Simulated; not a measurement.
Values are calculated unless marked as measured or tabulated.
Ti III, 20 electrons, occupied as [Ar] 3d2.

Level of theory: scalar-relativistic Kohn-Sham, BP86, spin-polarised, spherical densities, finite nucleus; open shells are filled with parallel spins first; Fermi nuclear charge, rms radius 3.5921 fm (a radial shooting solver on a logarithmic mesh with Libxc functionals).

Energy parts (eV):
part                      energy
total                 -23215.616
kinetic                23412.000
electron-nucleus      -54869.732
Hartree                 9384.281
exchange-correlation   -1142.164

Orbitals (lengths in bohr, moments of r in powers of bohr; r(max) is where P^2 peaks):
orbital  occ.  eigenvalue (eV)   r(max)
1s up       1        -4886.912  0.04554
1s down     1        -4886.927  0.04554
2s up       1        -553.1852   0.2688
2s down     1        -552.6054   0.2687
2p up       3        -460.4379   0.2195
2p down     3        -459.9914   0.2194
3s up       1         -79.3190   0.8694
3s down     1         -77.4769   0.8692
3p up       3         -55.5461   0.9020
3p down     3         -53.7088   0.9017
3d up       2         -20.4362   0.9716
3d down     0         -18.6722   0.9734
4s up       0         -17.0259    2.540
4p up       0         -12.3735    2.977

The highest occupied level is 3d up at -20.436 eV. The spin density at the nucleus is -0.4958 e/bohr^3 (1s 0.0016, 2s -0.5621, 3s 0.0647). Summed over all electrons, <r^2> = 16.58 bohr^2, which gives a Langevin (diamagnetic) susceptibility term of -13.1 x 10^-6 cm^3/mol. For comparison, the ionisation energy in NIST's Atomic Spectra Database is 27.492 eV (measured). In exact Kohn-Sham theory the highest level is minus the ionisation energy, but local and semilocal functionals leave it too shallow, through self-interaction and a potential that decays too fast; potentials with the right tail come closer.

The calculation behind this took 0.23 s on one thread of Arm Neoverse N1. The host was shared with other jobs.
